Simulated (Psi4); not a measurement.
HCl$_{2}$OTi (SMILES [OH][Ti+]([Cl])[Cl]), charge +1, singlet, at a GFN2-xTB geometry (such geometries of metal compounds can be far from the true shape) (the multiplicity is a formal guess).

Input for Psi4:
```
memory 2 GB

molecule mol {
1 1
  Ti    0.123906    0.114949    0.566085
  Cl   -1.282434   -1.291894   -0.144790
  Cl    0.229898    1.492086   -1.031987
  O     1.590640   -0.610580    0.821543
  H     2.442060   -1.047501    0.979004
}

set basis sto-3g
set reference rks

energy('blyp')
print_variables()
```

Question: Predict the total energy from BLYP/STO-3G in Psi4.

Answer: -49680.9376 eV

Question: Predict the nuclear repulsion energy from BLYP/STO-3G.

Answer: 349.7658 Eh

Question: Give the number of basis functions at the level BLYP/STO-3G.

Answer: 42
